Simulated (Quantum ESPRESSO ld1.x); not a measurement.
No II, configuration [Rn] 5f12 7s2 7p1 (not the ground configuration). Calculated with ld1.x of Quantum ESPRESSO 7.5: scalar-relativistic Kohn-Sham, LDA (Slater exchange, Perdew-Zunger correlation), spin-polarised, spherical densities, point nucleus; open shells are filled with parallel spins first.

Radial electron density D(r) = 4 pi r^2 rho(r):

```
   r/bohr * D(r) (the largest magnitude, 206, reaches the edge; | marks zero)
  0.00211 |                      *
 0.002476 |                         *
 0.002906 |                            *
 0.003438 |                                *
 0.004034 |                                   *
 0.004734 |                                     *
 0.005555 |                                       *
 0.006572 |                                        *
 0.007712 |                                        *
  0.00905 |                                      *
  0.01062 |                                     *
  0.01246 |                                   *
  0.01474 |                                  *
   0.0173 |                                   *
   0.0203 |                                       *
  0.02383 |                                            *
  0.02818 |                                                  *
  0.03308 |                                                      *
  0.03881 |                                                      *
  0.04555 |                                                   *
  0.05345 |                                              *
  0.06323 |                                           *
   0.0742 |                                             *
  0.08708 |                                                  *
   0.1022 |                                                     *
   0.1209 |                                                  *
   0.1419 |                                         *
   0.1665 |                                   *
   0.1953 |                                   *
   0.2292 |                                       *
   0.2712 |                                       *
   0.3182 |                               *
   0.3734 |                     *
   0.4382 |               *
   0.5184 |              *
   0.6084 |              *
   0.7139 |            *
   0.8378 |         *
   0.9832 |      *
    1.163 |    *
    1.365 |   *
    1.602 | *
     1.88 |*
    2.223 |*
    2.609 *
    3.062 *
    3.593 *
    4.217 *
    4.988 *
    5.853 *
    6.869 *
    8.061 *
    9.536 *
    11.19 *
```

D(r) has 5 maxima, at r = 0.00679, 0.0361, 0.103, 0.246, 0.548 bohr, and minima at 0.0145, 0.0643, 0.179, 0.506 bohr, inside which lie 1.80, 10.71, 30.31, 63.75 electrons.

Timing: the calculation behind this took 3.4 s (wall time) on one thread (processor not recorded).
